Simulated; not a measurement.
C₂H₁₀F₂Si, closed shell: a nudged elastic band.

The input file, in.yaml:

```yaml
crystal:
  periodic: [false, false, false]
  atoms:
    - {symbol: Si, position_ang: [-1.439388, 0.039596, -0.737749]}
    - {symbol: C, position_ang: [0.089393, -1.061327, -0.766986]}
    - {symbol: H, position_ang: [-2.646143, -0.826475, -0.621847]}
    - {symbol: H, position_ang: [-1.517221, 0.760479, -2.038098]}
    - {symbol: C, position_ang: [-1.345656, 1.240545, 0.685891]}
    - {symbol: H, position_ang: [2.619676, 0.495062, 0.965099]}
    - {symbol: F, position_ang: [2.280256, 1.358378, 0.881722]}
    - {symbol: H, position_ang: [2.006411, -1.420938, 0.234902]}
    - {symbol: F, position_ang: [2.766051, -1.246169, 0.748998]}
    - {symbol: H, position_ang: [0.956753, -0.413366, -0.930651]}
    - {symbol: H, position_ang: [0.154931, -1.586978, 0.193052]}
    - {symbol: H, position_ang: [0.046849, -1.801898, -1.567051]}
    - {symbol: H, position_ang: [-2.181005, 1.943798, 0.661170]}
    - {symbol: H, position_ang: [-0.412243, 1.807419, 0.649674]}
    - {symbol: H, position_ang: [-1.378764, 0.711874, 1.641875]}
basis:
  gaussian: {orbitals: def2-SVP}
hamiltonian: {xc: pbe0, dispersion: d4}
neb:
  images: 5
  climbing: true
  max_iterations: 40
  initial_path: idpp
  final_atoms:
    - {symbol: Si, position_ang: [-0.852261, 1.386480, -0.713880]}
    - {symbol: C, position_ang: [0.688143, -2.230011, -0.450854]}
    - {symbol: H, position_ang: [-1.455469, 0.395239, -1.635086]}
    - {symbol: H, position_ang: [-1.273516, 2.758429, -1.085109]}
    - {symbol: C, position_ang: [-1.165212, 1.001355, 1.065500]}
    - {symbol: H, position_ang: [1.909927, 0.887048, 0.259268]}
    - {symbol: F, position_ang: [0.752909, 1.329961, -0.976248]}
    - {symbol: H, position_ang: [1.266118, -1.684030, 0.294408]}
    - {symbol: F, position_ang: [2.348869, 0.636297, 1.040305]}
    - {symbol: H, position_ang: [1.093835, -3.235567, -0.557562]}
    - {symbol: H, position_ang: [-0.354415, -2.297500, -0.138368]}
    - {symbol: H, position_ang: [0.748479, -1.714895, -1.409627]}
    - {symbol: H, position_ang: [-2.237986, 1.049775, 1.272920]}
    - {symbol: H, position_ang: [-0.658558, 1.717400, 1.716229]}
    - {symbol: H, position_ang: [-0.810965, 0.000020, 1.318104]}
```

Run by:

```bash
dft run in.yaml --threads 8 --pin off --events-out ev --progress --plain --max-ram 19148MiB
```

The run's output:

```
Functional definition: PBE0
  name "PBE0"
  cite "Adamo & Barone, J. Chem. Phys. 110, 6158 (1999) doi:10.1063/1.478522"
  cite "Perdew, Burke & Ernzerhof, Phys. Rev. Lett. 77, 3865 (1996) doi:10.1103/PhysRevLett.77.3865"
  parent pbe
  parameter a = 0.25
  parameter kappa = 0.804
  parameter beta = 0.06672455060314922
  exchange = (1 - a)*pbe_x(kappa = kappa, mu = beta*pi^2/3) + a*exact_x
  correlation = pbe_c(beta = beta)
1329 factors; integrals over basis functions are off by at most 3.5e-4 eV
mean field evaluation 1: about -15520.8929 eV, gradient 6.4e1 eV
mean field evaluation 2: about -15518.7685 eV, gradient 7.0e1 eV
mean field evaluation 4: about -15529.3750 eV, gradient 1.0e0 eV
mean field evaluation 8: about -15529.3899 eV, gradient 1.4e-2 eV
mean field -15529.38988952 eV, -570.6945522414 hartree, gradient 2.5e-5 eV, S^2 0.000000; 0 other end points of the search recorded, 0 dependent functions left out
the calculation of the forces begins
reference -15529.38991773 eV, -570.6945532779 hartree; 27, 27 occupied and 97, 97 virtual orbitals, 1329 factors
1331 factors; integrals over basis functions are off by at most 9.9e-4 eV
mean field evaluation 16: about -15520.2356 eV, gradient 7.0e1 eV
mean field -15530.69113726 eV, -570.7423722137 hartree, gradient 4.5e-5 eV, S^2 0.000000; 0 other end points of the search recorded, 0 dependent functions left out
the calculation of the forces begins
reference -15530.69116695 eV, -570.7423733048 hartree; 27, 27 occupied and 97, 97 virtual orbitals, 1331 factors
WARN: NEB end point (image 0): max|allowed force component| = 2.896e-1 eV/Å (the criterion of neb.relax_end_points is 1.000e-2). That is over neb.f_tol: it is no minimum, so the barrier can be far off. Relax it first
WARN: NEB end point (image 6): max|allowed force component| = 8.390e-1 eV/Å (the criterion of neb.relax_end_points is 1.000e-2). That is over neb.f_tol: it is no minimum, so the barrier can be far off. Relax it first
1329 factors; integrals over basis functions are off by at most 6.3e-4 eV
mean field evaluation 32: about -15527.0828 eV, gradient 4.5e0 eV
mean field -15527.13623878 eV, -570.6117321040 hartree, gradient 3.0e-5 eV, S^2 0.000000; 0 other end points of the search recorded, 0 dependent functions left out
the calculation of the forces begins
reference -15527.13626761 eV, -570.6117331638 hartree; 27, 27 occupied and 97, 97 virtual orbitals, 1329 factors
1329 factors; integrals over basis functions are off by at most 9.3e-4 eV
mean field -15523.66560782 eV, -570.4841887690 hartree, gradient 1.0e-5 eV, S^2 0.000000; 0 other end points of the search recorded, 0 dependent functions left out
the calculation of the forces begins
reference -15523.66563702 eV, -570.4841898422 hartree; 27, 27 occupied and 97, 97 virtual orbitals, 1329 factors
1329 factors; integrals over basis functions are off by at most 1.1e-3 eV
mean field evaluation 64: about -15491.2600 eV, gradient 1.1e2 eV
mean field -15521.67274592 eV, -570.4109524448 hartree, gradient 2.4e-5 eV, S^2 0.000000; 0 other end points of the search recorded, 0 dependent functions left out
the calculation of the forces begins
reference -15521.67277513 eV, -570.4109535184 hartree; 27, 27 occupied and 97, 97 virtual orbitals, 1329 factors
1332 factors; integrals over basis functions are off by at most 9.9e-4 eV
mean field evaluation 96: about -15524.1229 eV, gradient 1.1e-4 eV
mean field -15524.12285493 eV, -570.5009922904 hartree, gradient 5.0e-5 eV, S^2 0.000000; 0 other end points of the search recorded, 0 dependent functions left out
the calculation of the forces begins
reference -15524.12288451 eV, -570.5009933771 hartree; 27, 27 occupied and 97, 97 virtual orbitals, 1332 factors
1333 factors; integrals over basis functions are off by at most 9.1e-4 eV
mean field -15528.18186977 eV, -570.6501583345 hartree, gradient 6.1e-5 eV, S^2 0.000000; 0 other end points of the search recorded, 0 dependent functions left out
the calculation of the forces begins
reference -15528.18189945 eV, -570.6501594249 hartree; 27, 27 occupied and 97, 97 virtual orbitals, 1333 factors
NEB iter   1: max|band force component| = 4.515e0 eV/Å  barrier→ = 7.6892 eV  barrier← = 8.9872 eV  Δτ_max = 0.2000 Å  (187 SCF iters)
NEB iter   2: max|band force component| = 3.986e0 eV/Å  barrier→ = 5.4507 eV  barrier← = 6.7487 eV  Δτ_max = 0.2000 Å  (149 SCF iters)
NEB iter   3: max|band force component| = 1.058e1 eV/Å  barrier→ = 3.9346 eV  barrier← = 5.2326 eV  Δτ_max = 0.1009 Å  (156 SCF iters)
NEB iter   4: max|band force component| = 1.793e0 eV/Å  barrier→ = 3.2013 eV  barrier← = 4.4993 eV  Δτ_max = 0.2000 Å  (137 SCF iters)
NEB iter   5: max|band force component| = 1.497e0 eV/Å  barrier→ = 2.1540 eV  barrier← = 3.4520 eV  Δτ_max = 0.1005 Å  (136 SCF iters)
NEB iter   6: max|band force component| = 1.067e0 eV/Å  barrier→ = 1.8321 eV  barrier← = 3.1301 eV  Δτ_max = 0.1012 Å  (132 SCF iters)
NEB iter   7: max|band force component| = 9.052e-1 eV/Å  barrier→ = 1.3663 eV  barrier← = 2.6643 eV  Δτ_max = 0.1009 Å  (137 SCF iters)
NEB iter   8: max|band force component| = 8.170e-1 eV/Å  barrier→ = 1.0036 eV  barrier← = 2.3016 eV  Δτ_max = 0.1022 Å  (133 SCF iters)
NEB iter   9: max|band force component| = 5.445e-1 eV/Å  barrier→ = 0.8398 eV  barrier← = 2.1378 eV  Δτ_max = 0.2000 Å  (135 SCF iters)
NEB iter  10: max|band force component| = 4.439e-1 eV/Å  barrier→ = 0.5902 eV  barrier← = 1.8882 eV  CI = image 3  Δτ_max = 0.2000 Å  (130 SCF iters)
NEB iter  11: max|band force component| = 1.412e0 eV/Å  barrier→ = 0.8809 eV  barrier← = 2.1789 eV  CI = image 3  Δτ_max = 0.1008 Å  (133 SCF iters)
NEB iter  12: max|band force component| = 1.266e0 eV/Å  barrier→ = 0.9817 eV  barrier← = 2.2797 eV  CI = image 3  Δτ_max = 0.2000 Å  (136 SCF iters)
NEB iter  13: max|band force component| = 1.111e0 eV/Å  barrier→ = 1.2109 eV  barrier← = 2.5089 eV  CI = image 3  Δτ_max = 0.1965 Å  (136 SCF iters)
NEB iter  14: max|band force component| = 8.261e-1 eV/Å  barrier→ = 1.4314 eV  barrier← = 2.7294 eV  CI = image 3  Δτ_max = 0.2000 Å  (132 SCF iters)
NEB iter  15: max|band force component| = 2.337e0 eV/Å  barrier→ = 1.6167 eV  barrier← = 2.9147 eV  CI = image 3  Δτ_max = 0.0989 Å  (133 SCF iters)
NEB iter  16: max|band force component| = 9.471e-1 eV/Å  barrier→ = 1.4549 eV  barrier← = 2.7529 eV  CI = image 3  Δτ_max = 0.0819 Å  (136 SCF iters)
NEB iter  17: max|band force component| = 4.916e-1 eV/Å  barrier→ = 1.4188 eV  barrier← = 2.7168 eV  CI = image 3  Δτ_max = 0.1505 Å  (132 SCF iters)
NEB iter  18: max|band force component| = 3.728e-1 eV/Å  barrier→ = 1.3935 eV  barrier← = 2.6915 eV  CI = image 3  Δτ_max = 0.1312 Å  (126 SCF iters)
NEB iter  19: max|band force component| = 2.242e-1 eV/Å  barrier→ = 1.3826 eV  barrier← = 2.6806 eV  CI = image 3  Δτ_max = 0.0616 Å  (138 SCF iters)
NEB iter  20: max|band force component| = 2.059e-1 eV/Å  barrier→ = 1.3741 eV  barrier← = 2.6721 eV  CI = image 3  Δτ_max = 0.0891 Å  (127 SCF iters)
NEB iter  21: max|band force component| = 1.136e-1 eV/Å  barrier→ = 1.3696 eV  barrier← = 2.6676 eV  CI = image 3  Δτ_max = 0.0264 Å  (133 SCF iters)
NEB iter  22: max|band force component| = 7.124e-2 eV/Å  barrier→ = 1.3682 eV  barrier← = 2.6662 eV  CI = image 3  Δτ_max = 0.0174 Å  (122 SCF iters)
NEB iter  23: max|band force component| = 3.407e-2 eV/Å  barrier→ = 1.3679 eV  barrier← = 2.6659 eV  CI = image 3  CI's point: of a kind that is not told: the force calls were inconclusive, a negative curvature could not be distinguished from the path's own, the only one lies far off the path, or fixed occupations may fill a level only in part  Δτ_max = 0.0000 Å  (1014 SCF iters)
WARN: NEB end point (image 6): the path dips 0.075936 eV below it before the top, so the barrier from the dip is that much higher. The path crosses a lower well, or the end point is a saddle point, which neb.relax_end_points tests for
Total energy: -15528.21545439 eV, -570.6513925462 hartree
Atom 0 at    -0.692890     0.306695    -0.507453 Å, force     0.006762     0.025120    -0.012469 eV/Å
Atom 1 at     0.374698    -1.486222    -0.706076 Å, force     0.003738    -0.025827    -0.024610 eV/Å
Atom 2 at    -1.923254    -0.569438    -0.521603 Å, force     0.002174     0.019936     0.003556 eV/Å
Atom 3 at    -0.769862     1.016990    -1.810517 Å, force    -0.032804    -0.004465    -0.004772 eV/Å
Atom 4 at    -0.877645     1.265359     1.086413 Å, force    -0.015606    -0.013148    -0.003975 eV/Å
Atom 5 at     1.623640     0.546603     0.306611 Å, force     0.004453     0.003053    -0.007137 eV/Å
Atom 6 at     1.261985     1.065085    -0.587654 Å, force     0.023325     0.009926     0.017159 eV/Å
Atom 7 at     0.844117    -0.855937     0.317418 Å, force     0.012739     0.005004     0.010510 eV/Å
Atom 8 at     1.649110    -0.289581     1.141902 Å, force    -0.003451    -0.006165     0.003576 eV/Å
Atom 9 at     1.433475    -1.778728    -0.823068 Å, force     0.000999    -0.003309     0.008176 eV/Å
Atom 10 at    -0.233860    -2.337661    -0.384881 Å, force     0.000694    -0.002441     0.003911 eV/Å
Atom 11 at     0.111670    -1.235029    -1.750639 Å, force    -0.001926    -0.003666     0.007579 eV/Å
Atom 12 at    -1.928711     1.585636     1.164362 Å, force    -0.001061     0.000959     0.006865 eV/Å
Atom 13 at    -0.219209     2.142466     1.124328 Å, force    -0.000593    -0.004597    -0.009202 eV/Å
Atom 14 at    -0.653364     0.623763     1.950857 Å, force     0.000557    -0.000380     0.000832 eV/Å
Dipole moment:    -0.198795    -0.300174    -0.166878 e Å

[the SCF lines of later steps are left out]
```

Time: 5.7 min of wall clock on 8 CPU threads of an Intel Xeon; the host was shared. Peak host memory: 0.65 GiB.
